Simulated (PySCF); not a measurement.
PySCF input (M06-2X/def2-TZVPD):

```python
from pyscf import gto, scf, dft

mol = gto.M(
    atom='''
    Rb    0.00000000    0.00000000    0.00000000
    ''',
    basis='def2-tzvpd',
    ecp='def2-tzvp',
    charge=-1,
    spin=0,
    verbose=4,
)

mf = dft.RKS(mol, xc='m062x').density_fit(auxbasis='def2-universal-jkfit')
mf.grids.level = 4
mf.conv_tol = 1e-9
mf.max_cycle = 100
mf.max_memory = 1500
mf.kernel()
if not mf.converged:
    mf = mf.newton()
    mf.kernel(mf.make_rdm1())
mf.analyze()
```

Output:

```
PySCF version 2.14.0

[INPUT] verbose = 4
[INPUT] num. atoms = 1
[INPUT] num. electrons = 10
[INPUT] charge = -1
[INPUT] spin (= nelec alpha-beta = 2S) = 0
[INPUT] symmetry False subgroup None
[INPUT] Mole.unit = angstrom
[INPUT] Symbol           X                Y                Z      unit          X                Y                Z       unit  Magmom
[INPUT]  1 Rb     0.000000000000   0.000000000000   0.000000000000 AA    0.000000000000   0.000000000000   0.000000000000 Bohr   0.0

nuclear repulsion = 0
number of shells = 13
number of NR pGTOs = 43
number of NR cGTOs = 33
basis = def2-tzvpd
ecp = def2-tzvp

******** <class 'pyscf.df.df_jk.DFRKS'> ********
method = DFRKS
initial guess = minao
damping factor = 0
level_shift factor = 0
DIIS = <class 'pyscf.scf.diis.CDIIS'>
diis_start_cycle = 1
diis_space = 8
diis_damp = 0
SCF conv_tol = 1e-09
SCF conv_tol_grad = None
SCF max_cycles = 100
direct_scf = False
XC library pyscf.dft.libxc version 7.1.2
    S. Lehtola, C. Steigemann, M. J. T. Oliveira, and M. A. L. Marques,  SoftwareX 7, 1–5 (2018)
XC functionals = m062x
    Y. Zhao and D. G. Truhlar,  Theor. Chem. Acc. 120, 215 (2008)
    Y. Zhao and D. G. Truhlar,  Theor. Chem. Acc. 120, 215 (2008)
radial grids:
    Treutler-Ahlrichs [JCP 102, 346 (1995); DOI:10.1063/1.469408] (M4) radial grids

becke partition: Becke, JCP 88, 2547 (1988); DOI:10.1063/1.454033
pruning grids: <function nwchem_prune>
grids dens level: 4
symmetrized grids: False
atomic radii adjust function: <function treutler_atomic_radii_adjust>
small_rho_cutoff = 0
Set gradient conv threshold to 3.16228e-05
Initial guess from minao.
tot grids = 32128
******** <class 'pyscf.df.df.DF'> ********
auxbasis = def2-universal-jkfit
init E= -21.3056416374043
  HOMO = -0.192337665365308  LUMO = -0.0840384235632959  gap/eV = 2.94697
cycle= 1 E= -23.9849273716772  delta_E= -2.68  |g|= 0.319  |ddm|= 3.31
  HOMO = 0.0482719878693099  LUMO = 0.105495711188306  gap/eV = 1.55714
cycle= 2 E= -24.038873757307  delta_E= -0.0539  |g|= 0.122  |ddm|= 3.51
  HOMO = 0.0171587394101269  LUMO = 0.0969475806122709  gap/eV = 2.17116
cycle= 3 E= -24.0434584676857  delta_E= -0.00458  |g|= 0.00405  |ddm|= 0.258
  HOMO = 0.00888607361069549  LUMO = 0.0924900653395991  gap/eV = 2.27498
cycle= 4 E= -24.0434826865983  delta_E= -2.42e-05  |g|= 0.000659  |ddm|= 0.0765
  HOMO = 0.00819801553270039  LUMO = 0.0916797193937149  gap/eV = 2.27165
cycle= 5 E= -24.0434830508543  delta_E= -3.64e-07  |g|= 1.8e-05  |ddm|= 0.00829
  HOMO = 0.00819155624884949  LUMO = 0.0916863521124965  gap/eV = 2.27201
cycle= 6 E= -24.0434830511742  delta_E= -3.2e-10  |g|= 9.71e-07  |ddm|= 0.000265
  HOMO = 0.00819099918546784  LUMO = 0.0916853008281305  gap/eV = 2.27200
Extra cycle  E= -24.0434830511746  delta_E= -4.09e-13  |g|= 2.46e-07  |ddm|= 4.73e-06
converged SCF energy = -24.0434830511746
**** SCF Summaries ****
Total Energy =                         -24.043483051174643
Nuclear Repulsion Energy =               0.000000000000000
One-electron Energy =                  -40.893981725863846
Two-electron Energy =                   16.850498674689202
Two-electron Coulomb Energy =           20.558495884027550
DFT Exchange-Correlation Energy =       -3.707997209338348
HOMO-LUMO gap [eV] =                     2.271995672468814
**** MO energy ****
MO #1   energy= -1.20669495974025  occ= 2
MO #2   energy= -0.548955566766685 occ= 2
MO #3   energy= -0.548955566766682 occ= 2
MO #4   energy= -0.548955566766682 occ= 2
MO #5   energy= 0.00819099918546784 occ= 2
MO #6   energy= 0.0916853008281305 occ= 0
MO #7   energy= 0.0916853008281317 occ= 0
MO #8   energy= 0.0916853008281322 occ= 0
MO #9   energy= 0.101110678878009  occ= 0
MO #10  energy= 0.101110678878014  occ= 0
MO #11  energy= 0.101110678878015  occ= 0
MO #12  energy= 0.101110678878016  occ= 0
MO #13  energy= 0.101110678878022  occ= 0
MO #14  energy= 0.127812982648768  occ= 0
MO #15  energy= 0.181316998158143  occ= 0
MO #16  energy= 0.181316998158144  occ= 0
MO #17  energy= 0.181316998158147  occ= 0
MO #18  energy= 0.185514140607655  occ= 0
MO #19  energy= 0.185514140607655  occ= 0
MO #20  energy= 0.185514140607656  occ= 0
MO #21  energy= 0.185514140607658  occ= 0
MO #22  energy= 0.185514140607658  occ= 0
MO #23  energy= 0.505571101180935  occ= 0
MO #24  energy= 0.505571101180935  occ= 0
MO #25  energy= 0.505571101180937  occ= 0
MO #26  energy= 0.505571101180938  occ= 0
MO #27  energy= 0.505571101180939  occ= 0
MO #28  energy= 0.702186731200645  occ= 0
MO #29  energy= 0.702186731200647  occ= 0
MO #30  energy= 0.702186731200649  occ= 0
MO #31  energy= 0.834846468039711  occ= 0
MO #32  energy= 12.8589264824849   occ= 0
MO #33  energy= 39.035271288113    occ= 0
 ** Mulliken pop on meta-lowdin orthogonal AOs  **
 ** Mulliken pop  **
pop of  0 Rb 4s           1.87697
pop of  0 Rb 5s           1.94340
pop of  0 Rb 6s           0.02400
pop of  0 Rb 7s           0.03418
pop of  0 Rb 8s           0.02729
pop of  0 Rb 9s           0.09416
pop of  0 Rb 4px          1.88593
pop of  0 Rb 4py          1.34934
pop of  0 Rb 4pz          1.34934
pop of  0 Rb 5px          0.00033
pop of  0 Rb 5py          0.32661
pop of  0 Rb 5pz          0.32661
pop of  0 Rb 6px          0.08925
pop of  0 Rb 6py          0.02081
pop of  0 Rb 6pz          0.02081
pop of  0 Rb 7px          0.02450
pop of  0 Rb 7py          0.30324
pop of  0 Rb 7pz          0.30324
pop of  0 Rb 4dxy         0.00000
pop of  0 Rb 4dyz         0.00000
pop of  0 Rb 4dz^2        0.00000
pop of  0 Rb 4dxz         0.00000
pop of  0 Rb 4dx2-y2      0.00000
pop of  0 Rb 5dxy         0.00000
pop of  0 Rb 5dyz         0.00000
pop of  0 Rb 5dz^2        0.00000
pop of  0 Rb 5dxz         0.00000
pop of  0 Rb 5dx2-y2      0.00000
pop of  0 Rb 6dxy         0.00000
pop of  0 Rb 6dyz         0.00000
pop of  0 Rb 6dz^2        0.00000
pop of  0 Rb 6dxz         0.00000
pop of  0 Rb 6dx2-y2      0.00000
 ** Mulliken atomic charges  **
charge of    0Rb =     -1.00000

WARN: System has nonzero charge -1; the dipole moment is origin-dependent.
Location of origin: [0. 0. 0.]

Dipole moment(X, Y, Z, Debye): -0.00000, -0.00000, -0.00000
```
